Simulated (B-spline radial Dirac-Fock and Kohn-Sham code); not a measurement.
**Ac³⁰⁺: scattering cross sections and density moments**

System: Ac³⁰⁺ in the configuration [Kr] 4d10 4f13.

The run's input, task.json:

```json
{"items": [{
  "Z": 89,
  "q": 30,
  "cfg": [[1, 0, 2], [2, 0, 2], [2, 1, 6], [3, 0, 2], [3, 1, 6], [3, 2, 10], [4, 0, 2], [4, 1, 6], [4, 2, 10], [4, 3, 13]],
  "A": 227,
  "rrms": 5.6697,
  "do": ["scatter"],
  "s": [0.0, 0.04, 0.06, 0.07, 0.09, 0.12, 0.15, 0.2, 0.25, 0.32, 0.41, 0.53, 0.68, 0.87, 1.11, 1.42, 1.82, 2.33, 2.98, 3.81, 4.88, 6.24, 7.99],
  "pz": [0, 0.1, 0.2, 0.3, 0.4, 0.5, 0.6, 0.8, 1.0, 1.2, 1.4, 1.6, 1.8, 2.0, 2.5, 3.0, 4.0, 5.0, 7.0, 10.0, 15.0, 20.0, 30.0, 40.0, 60.0, 100.0],
  "hv_scatter": [2000, 5000, 8047.8, 17479.3, 20000, 50000, 100000, 500000]
}]}
```

Command: `python xray_run.py task.json out`

The computed values come from a radial B-spline solver: configuration-average Dirac-Fock orbitals.

- Sum of ⟨r⟩: 14.25 bohr
- Sum of ⟨r²⟩: 5.049 bohr²
- Sum of ⟨1/r⟩: 707.91 per bohr
- Langevin diamagnetic susceptibility: -4.00 × 10⁻⁶ cm³/mol
- Lamb shielding (α²/3)Σ⟨1/r⟩: 12570 ppm

Coherent scattering is the Thomson cross section weighted by f₀², without anomalous dispersion; incoherent scattering is Klein-Nishina weighted by S. The Lamb formula is the non-relativistic shielding expression. Electron correlation is left out. A dash stands where the photon energy is too low for the impulse approximation behind that column.

| hν (keV) | coherent (b) | incoherent (b) | incoherent per electron (b) |
| --- | --- | --- | --- |
| 2 | 2278 | – | – |
| 5 | 2098 | – | – |
| 8.0478 | 1819 | – | – |
| 17.4793 | 1005 | 8.566 | 0.145 |
| 20 | 862.3 | 9.847 | 0.167 |
| 50 | 258.0 | 18.83 | 0.319 |
| 100 | 85.76 | 22.09 | 0.374 |
| 500 | 4.788 | 16.37 | 0.277 |

Incoherent scattering overtakes coherent scattering between 100 and 500 keV.
